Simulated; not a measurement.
Fractional charge and spin in the 7s shell of bohrium: the spin-up occupation runs from 0 to 1 and the spin-down occupation from 0 to 1; the fullest corner is Bh, [Rn] 5f14 6d(up 2.5, down 2.5) 7s(up 1, down 1). Method: scalar-relativistic Kohn-Sham, LDA (Slater exchange, Perdew-Wang correlation), spin-polarised, spherical densities, finite nucleus; Fermi nuclear charge, rms radius of each element as measured or else 0.836 A^(1/3) + 0.57 fm; computed with a radial shooting solver on a logarithmic mesh with Libxc functionals. Energy (eV) above the fullest corner. The planes named below are the two flat planes that join the four corners, with an edge along up + down = one added electron.

\begin{tabular}{lrrrrr}
down \ up & 0 & 0.25 & 0.5 & 0.75 & 1 \\ \hline
0 & 29.402 & 24.054 & 19.179 & 14.774 & 10.830 \\
0.25 & 24.054 & 19.219 & 14.850 & 10.940 & 7.481 \\
0.5 & 19.179 & 14.850 & 10.976 & 7.550 & 4.565 \\
0.75 & 14.774 & 10.940 & 7.550 & 4.599 & 2.075 \\
1 & 10.830 & 7.481 & 4.565 & 2.075 & 0.000 \\
\end{tabular}

Corners above the fullest one (they belong to Bh+ and the next ion): (up 1, down 0) 10.830 eV, (up 0, down 1) 10.830 eV, (up 0, down 0) 29.402 eV. With half an added electron in each spin the energy lies 0.146 eV from the planes, and with half an added electron in spin up alone -0.936 eV. The planes are only a guide here: the flat-plane condition holds for ground states with one frontier orbital, while this shell lies below other occupied shells, so the corners above the fullest one are inner-hole states and not the ground states of those ions.

Cost: 15 timed runs behind this took 0.48 to 0.55 s of wall time each (median 0.53 s), on one thread (processor not recorded).
